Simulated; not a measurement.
Values are calculated unless marked as measured or tabulated.
Isoelectronic series with 7 electrons, all held in the configuration [He] 2s2 2p3, which need not be the ground one along the series. Code: a radial shooting solver on a logarithmic mesh with Libxc functionals. Model: scalar-relativistic Kohn-Sham, r2SCAN, spin-polarised, spherical densities, finite nucleus; open shells are filled with parallel spins first (spin-orbit coupling, left out, can overturn this in heavy ions); meta-GGA in the generalised Kohn-Sham scheme; Fermi nuclear charge, rms radius of each element as measured or else 0.836 A^(1/3) + 0.57 fm. Total energies (hartree) and orbital eigenvalues (eV) (* marks an orbital that is empty in some or all of the ions):

Ba49+: E (hartree) -5061.0845; 2p down* -9032.573; 2p up -9140.165; 2s down -9570.914
Gd57+: E (hartree) -6742.0825; 2p down* -12176.20; 2p up -12300.89; 2s down -13007.22
Hf65+: E (hartree) -8713.5361; 2p down* -15829.96; 2p up -15971.95; 2s down -17105.75
Hg73+: E (hartree) -11007.0696; 2p down* -20016.37; 2p up -20175.92; 2s down -21959.43
Ra81+: E (hartree) -13664.8019; 2p down* -24761.62; 2p up -24939.04; 2s down -27695.48
Cm89+: E (hartree) -16745.8109; 2p down* -30095.91; 2p up -30291.60; 2s down -34495.75
Rf97+: E (hartree) -20332.2155; 2p down* -36053.93; 2p up -36268.48; 2s down -42621.90
Cn105+: E (hartree) -24545.1211; 2p down* -42675.27; 2p up -42909.69; 2s down -52469.58

Time and hardware: 8 timed runs behind this needed 0.09 to 0.1 s of wall time each (median 0.095 s), on one thread (processor not recorded).
